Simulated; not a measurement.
`[OH][Ge]1([OH])[CH2][CH2]1`, relaxed with RKS PBE0-D4/def2-TZVP in the Gaussian-basis code of the program from a PBE-D4/def2-SVP geometry. The force threshold is 0.005 eV/Å; the program also tests the step.

The species carries charge 0 and has multiplicity 1.

Start:

```xyz
11

O    -1.968    0.266    1.042
Ge   -0.543   -0.377    0.154
O    -0.780   -2.054   -0.440
C     0.766    0.807   -0.661
C     1.221    0.135    0.701
H    -2.584    0.692    0.416
H    -1.398   -2.062   -1.196
H     1.300    0.478   -1.569
H     0.607    1.899   -0.635
H     1.339    0.817    1.560
H     2.039   -0.601    0.627
```

| step | energy (eV) | largest force (eV/Å) | largest move (Å) |
| --- | --- | --- | --- |
| 1 | -62772.6434 | 0.756 | 0.000 |
| 2 | -62772.6994 | 0.308 | 0.033 |
| 3 | -62772.7089 | 0.064 | 0.021 |
| 4 (rejected) | -62772.7068 | 0.404 | 0.070 |
| 5 | -62772.7112 | 0.020 | 0.035 |
| 6 | -62772.7149 | 0.156 | 0.100 |
| 7 | -62772.7238 | 0.154 | 0.150 |
| 8 (rejected) | -62772.7234 | 0.429 | 0.139 |
| 9 | -62772.7299 | 0.078 | 0.069 |
| 10 | -62772.7329 | 0.056 | 0.089 |
| 11 (rejected) | -62772.7308 | 0.296 | 0.031 |
| 12 | -62772.7333 | 0.029 | 0.015 |
| 13 (rejected) | -62772.7330 | 0.105 | 0.070 |
| 14 | -62772.7333 | 0.049 | 0.025 |
| 15 | -62772.7337 | 0.006 | 0.011 |
| 16 | -62772.7337 | 0.007 | 0.010 |
| 17 | -62772.7337 | 0.005 | 0.007 |

End:

```xyz
11

O    -2.067    0.041    0.752
Ge   -0.504   -0.428    0.062
O    -0.692   -2.058   -0.582
C     0.748    0.835   -0.651
C     1.197    0.135    0.699
H    -2.293    0.949    0.535
H    -1.593   -2.200   -0.886
H     1.331    0.572   -1.528
H     0.564    1.903   -0.585
H     1.262    0.786    1.565
H     2.048   -0.535    0.619
```

Run time 73 s (4 threads of an Arm Neoverse V1 on a shared host); peak host memory 0.6 GiB.
